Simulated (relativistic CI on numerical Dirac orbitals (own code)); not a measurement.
## Line list: Electric-dipole lines, Cm³⁰⁺

Calculated at this level of theory: Dirac-Coulomb-Breit CI, KLI orbitals optimised for each configuration, model QED (radiative potential, 1s self-energy scaled to tabulated hydrogen-like ionisation energies), unscaled Slater integrals (own radial code, finite nucleus).

Configurations in the expansion (outside the closed core [Kr] 4d10): 4f¹⁴5s²5p⁴, 4f¹⁴5s5p⁵, 4f¹⁴5s²5p³5d, 4f¹⁴5p⁶, 4f¹⁴5s5p⁴5d, 4f¹⁴5s²5p³5f, 4f¹⁴5s²5p³5g, 4f¹⁴5s5p⁴5f, 4f¹³5s²5p⁵, 4f¹⁴5p⁵5d, 4f¹⁴5s²5p³6s. Double excitations out of closed p, d and f shells are left out; levels of such configurations are missing from the list, as are those of other unlisted configurations, and high levels can miss mixing partners.

| λ vac (Å) | Lower | Upper | A (s⁻¹) | gf | Branching (%) |
| --- | --- | --- | --- | --- | --- |
| 39.765 | 4f¹⁴5s²5p⁴ ¹D2 [4] | 4f¹⁴5s²5p³6s ¹D°2 [140] | 1.98e+12 | 2.35e+00 | 79.9 |
| 56.806 | 4f¹⁴5s²5p⁴ ³P2 [1] | 4f¹⁴5s²5p³5d ³D°3 [26] | 8.24e+11 | 2.79e+00 | 99.8 |
| 56.822 | 4f¹⁴5s²5p⁴ ³P2 [1] | 4f¹⁴5s²5p³5d ³S°1 [25] | 2.51e+12 | 3.64e+00 | 99.2 |
| 56.861 | 4f¹⁴5s²5p⁴ ³P1 [3] | 4f¹⁴5s²5p³5d ³D°2 [66] | 8.56e+11 | 2.08e+00 | 49.8 |
| 56.962 | 4f¹⁴5s²5p⁴ ³P2 [1] | 4f¹⁴5s²5p³5d ³P°2 [24] | 2.43e+12 | 5.90e+00 | 99.9 |
| 57.169 | 4f¹⁴5s²5p⁴ ¹S0 [2] | 4f¹⁴5s²5p³5d ³D°1 [31] | 1.68e+12 | 2.48e+00 | 97.6 |
| 57.272 | 4f¹⁴5s²5p⁴ ³P2 [1] | 4f¹⁴5s²5p³5d ³D°3 [22] | 1.45e+12 | 5.00e+00 | 100.0 |
| 57.340 | 4f¹⁴5s²5p⁴ ³P1 [3] | 4f¹⁴5s²5p³5d ³P°1 [63] | 1.50e+12 | 2.21e+00 | 72.7 |
| 57.817 | 4f¹⁴5s²5p⁴ ¹D2 [4] | 4f¹⁴5s²5p³5d ¹F°3 [65] | 1.85e+12 | 6.48e+00 | 100.0 |
| 67.664 | 4f¹⁴5s²5p³5d ³D°2 [5] | 4f¹⁴5s5p⁴5d ³G3 [58] | 8.65e+11 | 4.15e+00 | 40.9 |
| 67.961 | 4f¹⁴5s²5p³5d ³D°2 [5] | 4f¹⁴5s5p⁴5d ³D2 [57] | 9.46e+11 | 3.28e+00 | 48.3 |
| 68.628 | 4f¹⁴5s²5p³5d ³F°3 [8] | 4f¹⁴5s5p⁴5d ³G3 [58] | 1.19e+12 | 5.89e+00 | 56.4 |
| 68.862 | 4f¹⁴5s²5p³5d ³D°1 [7] | 4f¹⁴5s5p⁴5d ³D2 [57] | 8.48e+11 | 3.01e+00 | 43.2 |
| 69.039 | 4f¹⁴5s²5p³5d ³F°4 [9] | 4f¹⁴5s5p⁴5d ³F4 [70] | 9.60e+11 | 6.18e+00 | 61.2 |
| 70.047 | 4f¹⁴5s²5p³5d ³F°4 [9] | 4f¹⁴5s5p⁴5d ³D3 [67] | 7.09e+11 | 3.65e+00 | 69.6 |
| 70.882 | 4f¹⁴5s²5p⁴ ¹D2 [4] | 4f¹⁴5s5p⁵ ³P°1 [39] | 1.29e+12 | 2.91e+00 | 94.2 |
| 71.110 | 4f¹⁴5s²5p³5d ³D°3 [11] | 4f¹⁴5s5p⁴5d ³D3 [75] | 7.37e+11 | 3.91e+00 | 40.2 |
| 73.760 | 4f¹⁴5s²5p⁴ ³P2 [1] | 4f¹⁴5s5p⁵ ³P°2 [13] | 4.57e+11 | 1.86e+00 | 95.9 |
| 73.809 | 4f¹⁴5s²5p³5d ³F°3 [8] | 4f¹⁴5s²5p³5f ³H4 [49] | 8.86e+11 | 6.51e+00 | 95.3 |
| 75.746 | 4f¹⁴5s²5p³5d ³F°4 [9] | 4f¹⁴5s5p⁴5d ⁵F5 [56] | 6.67e+11 | 6.31e+00 | 96.0 |
| 81.303 | 4f¹⁴5s²5p³5d ³G°5 [29] | 4f¹⁴5s²5p³5f ³H6 [107] | 7.12e+11 | 9.18e+00 | 100.0 |
| 82.179 | 4f¹⁴5s²5p⁴ ³P1 [3] | 4f¹⁴5s²5p³5d ³P°2 [37] | 7.60e+11 | 3.85e+00 | 56.5 |
| 82.591 | 4f¹⁴5s²5p³5d ³F°4 [9] | 4f¹⁴5s²5p³5f ³G5 [47] | 3.32e+11 | 3.74e+00 | 98.8 |
| 83.178 | 4f¹⁴5s5p⁵ ³P°2 [13] | 4f¹⁴5s5p⁴5d ³D3 [75] | 7.87e+11 | 5.72e+00 | 43.0 |
| 83.877 | 4f¹⁴5s²5p⁴ ¹D2 [4] | 4f¹⁴5s²5p³5d ³P°2 [37] | 5.75e+11 | 3.03e+00 | 42.8 |
| 84.499 | 4f¹⁴5s²5p⁴ ³P1 [3] | 4f¹⁴5s²5p³5d ¹P°1 [35] | 6.62e+11 | 2.13e+00 | 67.3 |
| 84.710 | 4f¹⁴5s²5p³5d ³D°3 [11] | 4f¹⁴5s²5p³5f ³F4 [51] | 4.83e+11 | 4.67e+00 | 97.9 |
| 84.998 | 4f¹⁴5s²5p⁴ ¹D2 [4] | 4f¹⁴5s²5p³5d ¹F°3 [36] | 8.59e+11 | 6.51e+00 | 95.6 |
| 85.359 | 4f¹⁴5s²5p⁴ ³P1 [3] | 4f¹⁴5s²5p³5d ³D°2 [34] | 3.93e+11 | 2.15e+00 | 53.9 |
| 86.827 | 4f¹⁴5s²5p⁴ ³P2 [1] | 4f¹⁴5s²5p³5d ³D°3 [11] | 6.42e+11 | 5.08e+00 | 100.0 |

Terms are leading LS components. Brackets give the number of a level in order of energy, since labels repeat. The list gives strong lines, with weight on those to low levels, without lines whose two gauges differ by over a factor of 2.5, among the lowest 200 of 278 levels, so that lines to higher ones, which can be the strongest, are missing. Levels whose partners in the same complex of configurations lie outside the list can be far off, and so can their lines. Rates are taken at the computed energies, electric ones in the length gauge.

At this charge energies of transitions that change n are usually good to better than 1 %, and those within a shell (Δn = 0) to a few per cent.

(1) From the table, what is the radiative lifetime of 4f¹⁴5s5p⁴5d ³G3?

Results:

(1) The listed rates from this level add up to about 2.06e+12 s⁻¹, 97 % of its decay; with all channels τ = 4.73e-13 s.

LS names give the leading component of a level, which can be under half, so a name can repeat, a term be missing and a line seem to break the LS rules.

Cost: the calculation behind this needed 0.83 s on one thread of Arm Neoverse V2. The host was shared, so the time is rough.
